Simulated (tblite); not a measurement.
C₅H₁₀BF.
SMILES with atom numbers: `[BH2:1][C@@:2]1([CH3:3])[CH2:4][CH2:5][C@H:6]1[F:7]` (hydrogens: H8, H9 on B1; H10, H11, H12 on C3; H13, H14 on C4; H15, H16 on C5; H17 on C6)

Computed with GFN2-xTB (tblite), gas phase: L-BFGS steps from a force-field or distance-geometry start until the largest atomic force falls under 0.01 eV/Å.

Step 13: E = -591.7780 eV
```
atom  x, y, z in Å  |  force x, y, z in eV/Å
B1     -0.4727    1.7773   -0.2320    0.059   0.014   0.051
C2     -0.3771    0.2255    0.0541   -0.047   0.004  -0.063
C3     -1.5792   -0.3763    0.7857    0.024   0.011  -0.005
C4      0.0980   -0.6624   -1.1275    0.034  -0.021  -0.044
C5      1.5096   -0.7283   -0.5335    0.029   0.022   0.125
C6      0.9975   -0.0572    0.7409   -0.175   0.048   0.025
F7      1.7118    1.0614    1.1266   -0.018  -0.109   0.006
H8     -1.0682    2.4703    0.4930   -0.049  -0.011   0.011
H9      0.1143    2.2467   -1.1252   -0.026  -0.028  -0.031
H10    -1.7774    0.1349    1.7245    0.063   0.037  -0.007
H11    -2.4685   -0.2943    0.1613    0.051   0.041   0.004
H12    -1.4190   -1.4340    0.9933    0.043   0.011   0.043
H13     0.0344   -0.2211   -2.1174   -0.029   0.073  -0.027
H14    -0.4098   -1.6241   -1.1431    0.048  -0.057  -0.002
H15     2.2350   -0.0967   -1.0410   -0.048   0.008  -0.043
H16     1.9325   -1.7210   -0.4032    0.024  -0.034   0.019
H17     0.9319   -0.6888    1.6334    0.016  -0.008  -0.063
```

Step 14: E = -591.7809 eV
```
atom  x, y, z in Å  |  force x, y, z in eV/Å
B1     -0.4743    1.7756   -0.2336    0.055   0.062   0.043
C2     -0.3778    0.2245    0.0496   -0.098   0.007  -0.070
C3     -1.5769   -0.3740    0.7868   -0.030  -0.007   0.015
C4      0.0978   -0.6638   -1.1312    0.088  -0.037  -0.042
C5      1.5082   -0.7295   -0.5317    0.049   0.016   0.078
C6      0.9917   -0.0581    0.7397   -0.104   0.009   0.013
F7      1.7084    1.0572    1.1281   -0.017  -0.093   0.020
H8     -1.0697    2.4674    0.4942   -0.039  -0.025   0.000
H9      0.1117    2.2500   -1.1253   -0.030  -0.039  -0.026
H10    -1.7681    0.1443    1.7237    0.059   0.020  -0.010
H11    -2.4721   -0.2944    0.1694    0.077   0.038   0.003
H12    -1.4173   -1.4312    1.0012    0.043   0.034   0.029
H13     0.0438   -0.2187   -2.1210   -0.062   0.031   0.003
H14    -0.4058   -1.6289   -1.1464    0.041  -0.001  -0.024
H15     2.2328   -0.0934   -1.0345   -0.038   0.010  -0.062
H16     1.9362   -1.7215   -0.4063    0.002  -0.010   0.037
H17     0.9242   -0.6935    1.6275    0.007  -0.014  -0.007
```

Step 15: E = -591.7831 eV
```
atom  x, y, z in Å  |  force x, y, z in eV/Å
B1     -0.4745    1.7753   -0.2338    0.034   0.072   0.025
C2     -0.3799    0.2238    0.0447   -0.092   0.004  -0.055
C3     -1.5753   -0.3723    0.7879   -0.050  -0.012   0.022
C4      0.0991   -0.6655   -1.1346    0.089  -0.031  -0.024
C5      1.5079   -0.7300   -0.5289    0.040   0.005   0.003
C6      0.9852   -0.0587    0.7389   -0.013  -0.034  -0.003
F7      1.7055    1.0523    1.1297   -0.016  -0.054   0.038
H8     -1.0718    2.4648    0.4952   -0.027  -0.029  -0.004
H9      0.1092    2.2518   -1.1261   -0.026  -0.038  -0.022
H10    -1.7598    0.1519    1.7229    0.050   0.011  -0.008
H11    -2.4734   -0.2936    0.1753    0.063   0.029  -0.003
H12    -1.4151   -1.4286    1.0077    0.038   0.043   0.018
H13     0.0497   -0.2161   -2.1237   -0.071  -0.010   0.024
H14    -0.4017   -1.6329   -1.1493    0.036   0.037  -0.044
H15     2.2302   -0.0907   -1.0306   -0.024   0.009  -0.059
H16     1.9391   -1.7221   -0.4077   -0.013   0.018   0.054
H17     0.9184   -0.6974    1.6228   -0.017  -0.022   0.039
```

Step 16: E = -591.7846 eV
```
atom  x, y, z in Å  |  force x, y, z in eV/Å
B1     -0.4738    1.7761   -0.2334    0.009   0.042   0.005
C2     -0.3827    0.2234    0.0403   -0.035   0.000  -0.021
C3     -1.5748   -0.3712    0.7889   -0.033  -0.002   0.013
C4      0.1015   -0.6669   -1.1373    0.046  -0.007  -0.004
C5      1.5084   -0.7302   -0.5268    0.017  -0.001  -0.051
C6      0.9801   -0.0595    0.7384    0.047  -0.054  -0.011
F7      1.7033    1.0478    1.1315   -0.016  -0.017   0.051
H8     -1.0738    2.4626    0.4959   -0.018  -0.022  -0.001
H9      0.1071    2.2522   -1.1272   -0.017  -0.027  -0.021
H10    -1.7534    0.1572    1.7224    0.039   0.010  -0.001
H11    -2.4733   -0.2925    0.1790    0.025   0.018  -0.012
H12    -1.4128   -1.4262    1.0124    0.030   0.035   0.011
H13     0.0521   -0.2145   -2.1253   -0.062  -0.032   0.026
H14    -0.3983   -1.6349   -1.1521    0.031   0.042  -0.052
H15     2.2282   -0.0888   -1.0294   -0.009   0.008  -0.046
H16     1.9409   -1.7222   -0.4076   -0.016   0.032   0.061
H17     0.9144   -0.7003    1.6204   -0.039  -0.025   0.053
```

Question: Estimate the geometry and energy of step 17. (The exact step hangs on the optimiser's Hessian estimate; all steps are aligned on step 16, rigid shifts and turns removed.)

Answer: E = -591.7856 eV, largest force 0.078 eV/Å
```
atom  x, y, z in Å  |  force x, y, z in eV/Å
B1     -0.4730    1.7772   -0.2331   -0.010   0.000  -0.010
C2     -0.3849    0.2231    0.0370    0.029  -0.004   0.016
C3     -1.5749   -0.3705    0.7897    0.000   0.012  -0.001
C4      0.1038   -0.6679   -1.1391   -0.005   0.015   0.010
C5      1.5092   -0.7302   -0.5263   -0.001   0.002  -0.063
C6      0.9774   -0.0611    0.7380    0.061  -0.048  -0.006
F7      1.7016    1.0444    1.1338   -0.015   0.002   0.055
H8     -1.0756    2.4609    0.4964   -0.013  -0.012   0.003
H9      0.1054    2.2521   -1.1285   -0.009  -0.016  -0.021
H10    -1.7487    0.1608    1.7222    0.026   0.012   0.004
H11    -2.4731   -0.2914    0.1813   -0.009   0.010  -0.017
H12    -1.4109   -1.4241    1.0160    0.022   0.020   0.005
H13     0.0525   -0.2143   -2.1261   -0.046  -0.032   0.013
H14    -0.3957   -1.6353   -1.1551    0.022   0.023  -0.048
H15     2.2270   -0.0874   -1.0296    0.004   0.007  -0.034
H16     1.9420   -1.7218   -0.4065   -0.010   0.031   0.057
H17     0.9111   -0.7025    1.6200   -0.047  -0.023   0.038
```

The energy changes by -0.0010 eV. The first-order estimate −F·Δx gives -0.0014 eV and the mean of the old and new forces, exact on a quadratic surface, -0.0010 eV. The step makes an angle of 60° with the force vector and moves no atom by more than 0.006 Å.

The cost below is that of the whole relaxation. The run took 0.57 s on one thread, Arm Neoverse N1 (aarch64), shared host with 64 logical CPUs at a one-minute load of 61.
